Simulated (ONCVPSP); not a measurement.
Zr: excitation energies, all-electron against ONCV

ONCVPSP 4.0.1 input, shortened (lines: element, Z, core and valence counts, functional; n l f; lmax; l rc ep ncon nbas qcut; lloc lpopt rc5 dvloc0; l nproj debl; icmod fcfact rcfact), PBE, fully relativistic:

```
  Zr 40.00    6    5        4      upf
    1    0    2.00
    2    0    2.00
    2    1    6.00
    3    0    2.00
    3    1    6.00
    3    2   10.00
    4    0    2.00
    4    1    6.00
    4    2    2.00
    5    0    1.00
    5    1    1.00
    2
    0    2.00    0.00    5    9    5.90
    1    1.80    0.00    5    9    6.40
    2    1.80    0.00    5   10    6.10
    2    5    1.80    0.00
    0    2    1.50
    1    3    0.90
    2    0    1.50
    3    3.50    1.15
```

Open shells are filled in proportion to 2j + 1.

Energies are relative to the spin-unpolarised reference configuration 4s2 4p6 4d2 5s1 5p1; without spin polarisation the order of configurations can differ from experiment. Not all tests gave a result: 1 of 4 tests not solved or not reliable. The d channel is local and has no spin–orbit splitting in the pseudo-atom.

| valence configuration | charge | ΔE all-electron (eV) | error AE − PS (meV) |
| --- | --- | --- | --- |
| 4s2 4p6 4d2 5s2 5p0 | 0 | -3.039 | -0.4 |
| 4s2 4p6 4d2 5s1 5p0 | +1 | 4.098 | 0.0 |
| 4s2 4p6 4d2 5s0 5p0 | +2 | 17.038 | -1.9 |

Levels in the configuration 4s2 4p6 4d2 5s0 5p0:

```tsv
level	all-electron (eV)	pseudo (eV)
4s j=1/2	-68.961	-68.989
4p j=3/2	-46.339	-46.347
4p j=1/2	-48.118	-48.129
4d j=5/2	-17.236	-17.295
4d j=3/2	-17.391	-17.295
```

Time and hardware: the ONCVPSP run behind this took 7.1 s (wall time) on one thread (processor not recorded).
